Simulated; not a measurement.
Which is lower?

The two ends of one reaction step of C₂H₉NSi, closed shell (PBE0-D4/def2-TZVP).

A:

Si1  (-0.501, 0.091, 0.659)
N2  (0.648, -0.288, -0.563)
C3  (1.901, -0.957, -0.288)
H4  (0.240, 0.789, 1.748)
H5  (-1.145, -1.106, 1.291)
C6  (-1.838, 1.164, -0.075)
H7  (0.295, -0.473, -1.489)
H8  (1.817, -2.050, -0.226)
H9  (2.648, -0.718, -1.050)
H10  (2.297, -0.606, 0.669)
H11  (-1.420, 2.086, -0.484)
H12  (-2.576, 1.427, 0.686)
H13  (-2.366, 0.641, -0.877)
(Å)

B:

Si1  (-0.696, 0.029, 1.153)
N2  (0.749, 0.039, -0.252)
C3  (1.808, -0.944, 0.009)
H4  (1.139, 0.976, -0.272)
H5  (-1.122, -1.346, 0.624)
C6  (-1.887, 1.073, 0.054)
H7  (0.324, -0.123, -1.160)
H8  (1.363, -1.939, -0.001)
H9  (2.607, -0.891, -0.733)
H10  (2.210, -0.760, 1.005)
H11  (-1.629, 2.136, 0.072)
H12  (-2.888, 0.996, 0.493)
H13  (-1.978, 0.754, -0.992)
(Å)

Program: an electronic-structure code. Basis: def2-TZVPP. Cores are frozen in the correlated methods. B3LYP uses VWN-RPA correlation.

Question: Which structure is lower at CCSD(T), and by how much? (To be estimated.)

Answer: Computed: A, by 36.94 kcal/mol (electronic energy, against the other). By their contacts, A is C₂H₉NSi (CN[SiH2]C) and B is C₂H₉NSi ([CH3][NH2][SiH][CH3]).

All methods give the same order:

```
      method  E(B) − E(A) (kcal/mol)
       SPW92                   33.85
      PBE-D4                   34.16
     BLYP-D4                   35.21
   r2SCAN-D4                   38.80
      B97M-V                   37.16
     PBE0-D4                   36.58
    B3LYP-D4                   37.41
  r2SCAN0-D4                   39.56
    BHLYP-D4                   40.13
CAM-B3LYP-D4                   39.24
     wB97X-V                   39.34
     wB97M-V                   36.64
      B2PLYP                   38.85
    PBE-QIDH                   39.20
  RPA on PBE                   35.66
          HF                   43.43
         MP2                   39.55
        CCSD                   37.80
     CCSD(T)                   36.94
```

T1 diagnostic: at most 0.011.

Labels in which every atom is bracketed show which atoms are joined, not bond orders.

For scale, one of the runs: CCSD(T)/def2-TZVPP, 261 basis functions, launched by `dft run in.yaml --threads 4 --pin off --events-out ev --progress --plain --max-ram 9574MiB`. Hardware: 4 CPU threads of an Arm Neoverse V2, shared host. Wall time 2.2 min; peak host memory 6.2 GiB.
